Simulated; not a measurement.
Values are calculated unless marked as measured or tabulated.
The mendelevium ion Md+, configuration [Rn] 5f12.5 7s1 7p0.5 (fractional occupations, a model configuration).

Level of theory: scalar-relativistic Kohn-Sham, r2SCAN, spin-polarised, spherical densities, finite nucleus; open shells are filled with parallel spins first (spin-orbit coupling, left out, can overturn this in heavy ions); meta-GGA in the generalised Kohn-Sham scheme; Fermi nuclear charge, rms radius 5.89 fm (estimated from 0.836 A^(1/3) + 0.57 fm) (a radial shooting solver on a logarithmic mesh with Libxc functionals).

Energy parts (hartree):
part                       energy
total                 -35612.3286
kinetic                43759.6497
electron-nucleus      -91856.5021
Hartree                13045.1735
exchange-correlation    -560.6497

Orbitals (lengths in bohr, moments of r in powers of bohr):
orbital  occ.  eigenvalue (hartree)       <r^4>
1s up       1             -5379.190   1.171e-07
1s down     1             -5379.190   1.171e-07
2s up       1             -1045.513  0.00001525
2s down     1             -1045.513  0.00001525
2p up       3             -836.3528  0.00001548
2p down     3             -836.3524  0.00001548
3s up       1             -272.4753   0.0005355
3s down     1             -272.4632   0.0005355
3p up       3             -215.4694   0.0006938
3p down     3             -215.4563   0.0006938
3d up       5             -172.8797   0.0005453
3d down     5             -172.8696   0.0005453
4s up       1             -73.60557     0.01032
4s down     1             -73.59966     0.01032
4p up       3             -55.01190     0.01511
4p down     3             -55.00826     0.01511
4d up       5             -38.69897     0.01857
4d down     5             -38.69422     0.01857
4f up       7             -22.33612     0.01871
4f down     7             -22.32592     0.01870
5s up       1             -17.30143      0.1689
5s down     1             -17.26975      0.1684
5p up       3             -11.36495      0.2874
5p down     3             -11.32189      0.2865
5d up       5              -5.74391      0.5488
5d down     5              -5.69356      0.5489
5f up       7              -0.62243       4.152
5f down   5.5              -0.57492       4.202
6s up       1              -2.72675       4.081
6s down     1              -2.69009       4.141
6p up       3              -1.34109       11.51
6p down     3              -1.31646       11.21
7s up       1              -0.42515       246.1
7s down     0              -0.34720       241.5
7p up     0.5              -0.23484       749.9

The highest occupied level is 7p up at -6.390 eV. The configuration is held as typed, so some empty levels lie below it. The spin density at the nucleus is 378.7 e/bohr^3 (1s 1.5, 2s -0.2, 3s -13.9, 4s 18.6, 5s -47.0, 6s 47.3, 7s 372.4). The electron density at the nucleus is 1.495e+07 e/bohr^3 (large components only).

Timing: the calculation behind this took 0.33 s of wall time on one thread (processor not recorded).
